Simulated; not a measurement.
A set of 12 reactions (redistribution), with CCSD(T)/CBS values in kJ/mol:

```csv
reaction,ΔE
`C[Si](N)(O)O[SiH3]` + `[CH3][GeH]` → `C[Si](C)(N)O` + `[SiH3][O][GeH]`,31.6
`C[Si](C)(C)O` + `[CH3][Ge]([F])([F])[Cl]` → `C[Si](C)(C)F` + `[CH3][Ge]([OH])([F])[Cl]`,-31.2
`[BH2][AlH][O]C` + `CC(F)S[SiH3]` → `C[O][AlH][S][SiH3]` + `BC(C)F`,-196.4
`[SeH][SiH2][SeH]` + `BBN` → `NB[SiH2][SeH]` + `B[SeH]`,-40.3
`OB(F)Br` + `BCBF` → `FBBr` + `BCB(O)F`,-7.9
`[CH3][GeH]([F])[SiH3]` + `B[CH2][SnH2][CH3]` → `[CH3][SnH2][CH2][SiH3]` + `[BH2][GeH]([CH3])[F]`,57.0
`[OH][Mg][F]` + `[SiH3][O][GaH][Br]` → `[OH][Mg][Br]` + `[F][GaH][O][SiH3]`,12.9
`[NH2][Al]([NH2])[NH2]` + `B[SiH]([SiH3])Cl` → `[BH2][Al]([NH2])[NH2]` + `N[SiH]([SiH3])Cl`,37.6
`[GeH3][CH2][TeH]` + `CBC=O` → `O=CB[TeH]` + `C[CH2][GeH3]`,-58.0
`[CH3][GeH]([F])[SiH3]` + `[F][SbH][SeH]` → `[CH3][GeH]([F])[SeH]` + `[F][SbH][SiH3]`,-2.0
`FC(F)(F)C1=CC(C(F)(F)F)=[O+][In-]([F])([F])[O]1` + `CB(O)S` → `[F][In]([F])[SH]` + `C[B-]1(O)OC(C(F)(F)F)=CC(C(F)(F)F)=[O+]1`,6.6
`[OH][Ti]([OH])([OH])[I]` + `CC(C)[O][SnH2][F]` → `CC(C)[O][Ti]([OH])([OH])[OH]` + `[F][SnH2][I]`,-67.0
```

Calculated with an electronic-structure code (gas phase, PBE0-D4/def2-TZVP geometries, no zero-point term in ΔE). CCSD(T)/CBS adds triple-zeta CCSD(T) − MP2 to the extrapolated MP2 energy (def2 sets, frozen cores). DFT in def2-TZVPP. B3LYP here is the variant with VWN-RPA as its local correlation; programs differ in this. Elements past krypton have def2 core potentials. For Br, Ga, Ge, I, In, Mg, Sb, Se, Sn, Te, Ti outer-core shells are correlated without core-valence functions, which leaves a few kJ/mol of doubt a bond. Scalar relativity is left out up to krypton. Each species was taken in one conformer, which may not be the lowest.

Problem. Give the mean, mean absolute and largest difference (level minus CCSD(T)/CBS, kJ/mol) for: r2SCAN-D4, PBE0-D4, B3LYP-D4, ωB97X-V, ωB97M-V, PBE, PBE0, B3LYP, HF/def2-TZVPP, MP2/def2-TZVPP, SCS-MP2/def2-TZVPP, CCSD(T)/def2-TZVPP, MP2/def2-QZVPP, HF/CBS(def2). (Best estimate.)

Solution. Computed: 
| level | mean | mean absolute | largest |
| --- | --- | --- | --- |
| r2SCAN-D4 | -0.8 | 4.0 | -11.1 |
| PBE0-D4 | -1.2 | 3.9 | -15.8 |
| B3LYP-D4 | -0.2 | 2.9 | -10.0 |
| ωB97X-V | -1.1 | 3.6 | -8.4 |
| ωB97M-V | -1.3 | 3.9 | -15.0 |
| PBE | -0.8 | 6.6 | -16.1 |
| PBE0 | -1.3 | 4.2 | -14.5 |
| B3LYP | -0.6 | 3.6 | -8.7 |
| HF/def2-TZVPP | -1.3 | 9.8 | -22.4 |
| MP2/def2-TZVPP | -1.7 | 4.2 | -12.4 |
| SCS-MP2/def2-TZVPP | -1.2 | 3.2 | 8.9 |
| CCSD(T)/def2-TZVPP | -1.7 | 3.2 | -8.7 |
| MP2/def2-QZVPP | -0.4 | 3.1 | 9.2 |
| HF/CBS(def2) | -0.4 | 10.0 | -20.8 |

The largest T1 diagnostic in the set is 0.022, for `[OH][Ti]([OH])([OH])[I]` (customary mark 0.02).

CCSD(T)/CBS is a level of theory with its own doubt, and the functionals carry their triple-zeta basis error, so these figures describe this set and don't rank the functionals.

Wall times of runs on species here (4 to 21 atoms): PBE0-D4/def2-TZVPP single point (47 runs), 0.6 to 12 s each on 2 to 11 threads, plus one NVIDIA H100 GPU for 8 of the runs; r2SCAN-D4/def2-TZVPP single point (47 runs), 1.1 to 28 s each on 2 to 11 threads, plus one NVIDIA H100 GPU for 8 of the runs; B97M-V/def2-TZVPP single point (37 runs), 1.9 to 19 s each on 2 to 11 threads, plus one NVIDIA H100 GPU for 4 of the runs; MP2/def2-QZVPP single point (41 runs), 3.5 to 47 s each on 2 to 11 threads, plus one NVIDIA H100 GPU for 9 of the runs; PBE0-D4/def2-TZVP relaxation (47 runs), 7 s to 5.3 min each on 2 to 11 threads, plus one NVIDIA H100 GPU for 11 of the runs; PBE0-D4/def2-TZVP vibrational analysis (34 runs), 8 s to 5.1 min each on 2 to 4 threads, plus one NVIDIA H100 GPU for 4 of the runs. They ran on various AMD EPYC, Arm Neoverse and Intel Xeon processors (where recorded). Some hosts and some GPUs were shared, and the program was a development build.
